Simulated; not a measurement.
`CCB(C)O`, charge 0, multiplicity 1.

**Question.** Give a relaxed structure at PBE0-D4/def2-TZVP (the Gaussian-basis code of the program). (Estimate.)

**Answer.** The calculation gave: 
```xyz
14

C    -0.3333    0.9569   -1.6685
C    -0.7011    0.0530   -0.4989
B     0.4099   -0.1712    0.6021
C     0.2042   -1.1631    1.8007
O     1.6041    0.4816    0.5366
H    -0.0764    1.9676   -1.3332
H    -1.1535    1.0642   -2.3819
H     0.5232    0.5658   -2.2274
H    -1.5915    0.4431    0.0128
H    -1.0190   -0.9319   -0.8649
H     0.9015   -0.9835    2.6213
H     0.3743   -2.1882    1.4484
H    -0.8177   -1.1441    2.1891
H     1.6754    1.0499   -0.2360
```
This is one stationary point; other conformers may exist.

Wall-clock time of a run on this molecule: PBE0-D4/def2-TZVP vibrational analysis, 3.1 min. It ran on 4 threads of Arm Neoverse V2. Shared host; development build.
